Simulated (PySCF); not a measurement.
# Electron correlation in Po (polonium, neutral)

[Xe] 4f14 5d10 6s2 6p3 7s1, high-spin 5S determinant (an excited configuration). All numbers are calculated (PySCF 2.14, scalar relativity through the core potential, in aug-cc-pVQZ-PP with ECP60MDF (7s7p5d3f2g, 92 functions)). Frozen: 5s2 5p6 5d10; 6 electrons correlated.

MP2 pair energies summed by pair of shells (mhartree):

| pair | energy | share (%) |
| --- | --- | --- |
| 6s-6p | -37.31 | 54.5 |
| 6p-6p | -12.11 | 17.7 |
| 6s-6s | -7.84 | 11.5 |
| 6p-7s | -7.75 | 11.3 |
| 6s-7s | -3.48 | 5.1 |

Total MP2 correlation energy: -68.49 mhartree.

Same-spin part -23.58 and opposite-spin part -44.91 mhartree; SCS-MP2 scales them by 1/3 and 6/5 to -61.76 mhartree.

Spin-orbit coupling is strong in this species, so the high-spin LS determinant is a model state.
